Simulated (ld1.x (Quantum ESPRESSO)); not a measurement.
Logarithmic derivatives: copper (Cu), ultrasoft

ld1.x (Quantum ESPRESSO) 7.5 input, shortened:

```
&input
   title='Cu', zed=29., rel=1, dft='PBE', iswitch=3,
   config='[Ar] 3d10 4s1 4p0'
 /
 &inputp
   pseudotype=3, tm=.true., lloc=-1, rcloc=1.05,
   nlcc=.false.,
   which_augfun='PSQ', rmatch_augfun=0.85
 /
6
3S  1  0   2.00   0.00  1.10  1.30  0.0
4S  2  0   1.00   0.00  1.10  1.30  0.0
3P  2  1   6.00   0.00  1.05  1.30  0.0
4P  3  1   0.00   0.00  1.05  1.30  0.0
3D  3  2  10.00   0.00  1.20  1.30  0.0
3D  3  2   0.00   0.70  1.20  1.30  0.0
 &test
   configts(1)='3s2 3p6 3d10 4s1 4p0'
 /
```

The phase is arctan(r·u′/u) with u = r·R(r), unwrapped; energies in Ry, scanned from -10 to 5 Ry. A pole is an energy at which the radial function vanishes at the test radius. The pseudo phase is shifted by a multiple of π to meet the all-electron one at the reference energy, and phase errors are pseudo minus all-electron; the curves can meet again beyond the range given. Levels narrower than the energy grid can be missing from the lists of poles.

| channel | radius (bohr) | reference energy (Ry) | poles, all-electron | poles, pseudo | unbroken range about the reference energy with phases within 0.05 rad | phase error 1 Ry above the reference energy (rad) |
| --- | --- | --- | --- | --- | --- | --- |
| s | 1.40 | -0.34 | -7.88 | -7.88 | the whole range | +0.000 |
| p | 1.40 | -0.05 | -4.54 | -4.58, 3.78 | -5.7 to 1.5 | -0.011 |
| d | 1.40 | -0.37 | 0.93 | 0.93 | the whole range | +0.000 |

The ghost test of this file was not conclusive. Its overlap operator is not positive definite in a basis up to 400 Ry (lowest eigenvalue p -0.98), so the file is unfit for use: the generalised eigenproblem breaks down once the basis is large enough, and its test numbers describe a broken file.

Phases in the s channel:

```json
{"E (Ry)": "-10.00", "all-electron": "1.150", "pseudo": "1.151"}
{"E (Ry)": "-9.76", "all-electron": "1.095", "pseudo": "1.096"}
{"E (Ry)": "-9.52", "all-electron": "1.005", "pseudo": "1.006"}
{"E (Ry)": "-9.28", "all-electron": "0.834", "pseudo": "0.835"}
{"E (Ry)": "-9.04", "all-electron": "0.427", "pseudo": "0.428"}
{"E (Ry)": "-8.80", "all-electron": "-0.466", "pseudo": "-0.466"}
{"E (Ry)": "-8.56", "all-electron": "-1.127", "pseudo": "-1.127"}
{"E (Ry)": "-8.32", "all-electron": "-1.388", "pseudo": "-1.387"}
{"E (Ry)": "-8.08", "all-electron": "-1.510", "pseudo": "-1.510"}
{"E (Ry)": "-7.84", "all-electron": "-1.581", "pseudo": "-1.581"}
{"E (Ry)": "-7.60", "all-electron": "-1.627", "pseudo": "-1.627"}
{"E (Ry)": "-7.36", "all-electron": "-1.660", "pseudo": "-1.660"}
{"E (Ry)": "-7.12", "all-electron": "-1.685", "pseudo": "-1.685"}
{"E (Ry)": "-6.88", "all-electron": "-1.705", "pseudo": "-1.705"}
{"E (Ry)": "-6.64", "all-electron": "-1.722", "pseudo": "-1.722"}
{"E (Ry)": "-6.40", "all-electron": "-1.737", "pseudo": "-1.736"}
{"E (Ry)": "-6.16", "all-electron": "-1.750", "pseudo": "-1.749"}
{"E (Ry)": "-5.92", "all-electron": "-1.761", "pseudo": "-1.761"}
{"E (Ry)": "-5.68", "all-electron": "-1.772", "pseudo": "-1.772"}
{"E (Ry)": "-5.44", "all-electron": "-1.782", "pseudo": "-1.782"}
{"E (Ry)": "-5.20", "all-electron": "-1.792", "pseudo": "-1.792"}
{"E (Ry)": "-4.96", "all-electron": "-1.801", "pseudo": "-1.801"}
{"E (Ry)": "-4.72", "all-electron": "-1.811", "pseudo": "-1.810"}
{"E (Ry)": "-4.48", "all-electron": "-1.820", "pseudo": "-1.820"}
{"E (Ry)": "-4.24", "all-electron": "-1.829", "pseudo": "-1.829"}
{"E (Ry)": "-4.00", "all-electron": "-1.838", "pseudo": "-1.838"}
{"E (Ry)": "-3.76", "all-electron": "-1.848", "pseudo": "-1.848"}
{"E (Ry)": "-3.52", "all-electron": "-1.857", "pseudo": "-1.857"}
{"E (Ry)": "-3.28", "all-electron": "-1.867", "pseudo": "-1.867"}
{"E (Ry)": "-3.04", "all-electron": "-1.878", "pseudo": "-1.878"}
{"E (Ry)": "-2.80", "all-electron": "-1.889", "pseudo": "-1.889"}
{"E (Ry)": "-2.56", "all-electron": "-1.900", "pseudo": "-1.900"}
{"E (Ry)": "-2.32", "all-electron": "-1.912", "pseudo": "-1.912"}
{"E (Ry)": "-2.08", "all-electron": "-1.925", "pseudo": "-1.925"}
{"E (Ry)": "-1.84", "all-electron": "-1.938", "pseudo": "-1.938"}
{"E (Ry)": "-1.60", "all-electron": "-1.952", "pseudo": "-1.952"}
{"E (Ry)": "-1.36", "all-electron": "-1.968", "pseudo": "-1.968"}
{"E (Ry)": "-1.12", "all-electron": "-1.984", "pseudo": "-1.984"}
{"E (Ry)": "-0.88", "all-electron": "-2.002", "pseudo": "-2.002"}
{"E (Ry)": "-0.64", "all-electron": "-2.022", "pseudo": "-2.022"}
{"E (Ry)": "-0.40", "all-electron": "-2.044", "pseudo": "-2.044"}
{"E (Ry)": "-0.16", "all-electron": "-2.067", "pseudo": "-2.067"}
{"E (Ry)": "0.08", "all-electron": "-2.093", "pseudo": "-2.093"}
{"E (Ry)": "0.32", "all-electron": "-2.122", "pseudo": "-2.122"}
{"E (Ry)": "0.56", "all-electron": "-2.155", "pseudo": "-2.154"}
{"E (Ry)": "0.80", "all-electron": "-2.191", "pseudo": "-2.191"}
{"E (Ry)": "1.04", "all-electron": "-2.232", "pseudo": "-2.232"}
{"E (Ry)": "1.28", "all-electron": "-2.279", "pseudo": "-2.278"}
{"E (Ry)": "1.52", "all-electron": "-2.332", "pseudo": "-2.331"}
{"E (Ry)": "1.76", "all-electron": "-2.393", "pseudo": "-2.392"}
{"E (Ry)": "2.00", "all-electron": "-2.464", "pseudo": "-2.462"}
{"E (Ry)": "2.24", "all-electron": "-2.545", "pseudo": "-2.543"}
{"E (Ry)": "2.48", "all-electron": "-2.639", "pseudo": "-2.635"}
{"E (Ry)": "2.72", "all-electron": "-2.745", "pseudo": "-2.740"}
{"E (Ry)": "2.96", "all-electron": "-2.865", "pseudo": "-2.858"}
{"E (Ry)": "3.20", "all-electron": "-2.997", "pseudo": "-2.988"}
{"E (Ry)": "3.44", "all-electron": "-3.138", "pseudo": "-3.127"}
{"E (Ry)": "3.68", "all-electron": "-3.283", "pseudo": "-3.270"}
{"E (Ry)": "3.92", "all-electron": "-3.426", "pseudo": "-3.411"}
{"E (Ry)": "4.16", "all-electron": "-3.562", "pseudo": "-3.546"}
{"E (Ry)": "4.40", "all-electron": "-3.687", "pseudo": "-3.670"}
{"E (Ry)": "4.64", "all-electron": "-3.798", "pseudo": "-3.782"}
{"E (Ry)": "4.88", "all-electron": "-3.897", "pseudo": "-3.880"}
```

Run time: the calculation behind this took 1.8 s on one thread (processor not recorded).
